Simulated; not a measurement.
The same group exchange along the group Al, Ga, In.

Gas-phase electronic energies from the program, PBE0-D4/def2-TZVP geometries. CBS: MP2 limit from def2 TZ/QZ plus the TZ coupled-cluster correction, frozen cores. This one scheme is used for every species. Functionals use def2-TZVPP. Elements past krypton have def2 core potentials. For Ga, In outer-core shells are correlated without core-valence functions, which leaves a few kJ/mol of doubt a bond. Scalar relativity is left out up to krypton. One conformer a species, not always the lowest.

```csv
reaction,ωB97M-V (eV),MP2/CBS(def2) (eV),CCSD(T)/CBS(def2) (eV)
`[OH][Al]([SH])[O][SiH3]` + `C[SiH](O)F` → `O[SiH](F)C[SiH3]` + `[OH][Al]([OH])[SH]`,1.11,1.13,1.13
`[OH][Ga]([SH])[O][SiH3]` + `C[SiH](O)F` → `O[SiH](F)C[SiH3]` + `[OH][Ga]([OH])[SH]`,1.00,1.02,1.01
`[OH][In]([SH])[O][SiH3]` + `C[SiH](O)F` → `O[SiH](F)C[SiH3]` + `[OH][In]([OH])[SH]`,1.04,1.09,1.08
```

Largest T1 diagnostic: 0.016, for `[OH][In]([OH])[SH]`.

Wall-clock times of runs on species here: PBE0-D4/def2-TZVP vibrational analysis (5 runs), 67 s to 3 min each. They ran on 2 to 4 threads of various Arm Neoverse and Intel Xeon processors (where recorded). Some shared hosts; development build.
